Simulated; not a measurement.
Species: MoO (charge 0, triplet). The spin state was set by rule; other spins were not relaxed. The ground state of MoO is a quintet, so the values below are for attaching an electron to an excited state. SMILES: [O]=[Mo]
Geometry from a B3LYP-D3(BJ)/def2-TZVP optimisation:
```
Mo
O 1 1.6412
```
Charge 0, spin multiplicity 3.

Property: vertical electron affinity (to the quartet state of charge -1; a negative value means that the extra electron is unbound and the number depends on the basis; each state is the SCF solution reached for its spin; the UHF <S^2> is 4.30 for the quartet (pure: 3.75) and 2.93 for the triplet (pure: 2.00); for the quartet the Hartree-Fock reference is unstable and T1 is 0.088; for the triplet T1 is 0.082), in eV. Correlated levels leave the core frozen unless marked. UHF or UKS for open shells. No spin-orbit coupling. Frozen are the shells of the preceding noble gas and the d and f shells that filled before the atom's block. Past Kr the def2 sets carry scalar-relativistic core potentials. Anions need diffuse functions: def2-D sets add few. 

```json
[
 {"level": "SVWN5/def2-TZVPD", "program": "unnamed code", "vertical electron affinity (eV)": "1.34"},
 {"level": "PBE/def2-TZVPD", "program": "unnamed code", "vertical electron affinity (eV)": "…"},
 {"level": "r2SCAN/def2-TZVPD", "program": "unnamed code", "vertical electron affinity (eV)": "…"},
 {"level": "B3LYP/def2-TZVPD", "program": "unnamed code", "vertical electron affinity (eV)": "1.29"},
 {"level": "BHLYP/def2-TZVPD", "program": "unnamed code", "vertical electron affinity (eV)": "1.29"},
 {"level": "CAM-B3LYP/def2-TZVPD", "program": "unnamed code", "vertical electron affinity (eV)": "1.31"},
 {"level": "wB97M-V/def2-TZVPD", "program": "unnamed code", "vertical electron affinity (eV)": "1.28"},
 {"level": "wB97X-V/def2-TZVPD", "program": "unnamed code", "vertical electron affinity (eV)": "…"},
 {"level": "wB97X/def2-TZVPD", "program": "unnamed code", "vertical electron affinity (eV)": "…"},
 {"level": "CCSD/def2-SVPD", "program": "unnamed code", "vertical electron affinity (eV)": "1.10"},
 {"level": "CCSD/def2-TZVPPD", "program": "unnamed code", "vertical electron affinity (eV)": "1.18"},
 {"level": "CCSD/def2-QZVPPD", "program": "unnamed code", "vertical electron affinity (eV)": "1.31"}
]
```

**Question.** Some entries are withheld; supply them.

**Answer.** 
- PBE/def2-TZVPD, vertical electron affinity (eV): 1.19
- r2SCAN/def2-TZVPD, vertical electron affinity (eV): 1.23
- wB97X-V/def2-TZVPD, vertical electron affinity (eV): 1.22
- wB97X/def2-TZVPD, vertical electron affinity (eV): 1.25
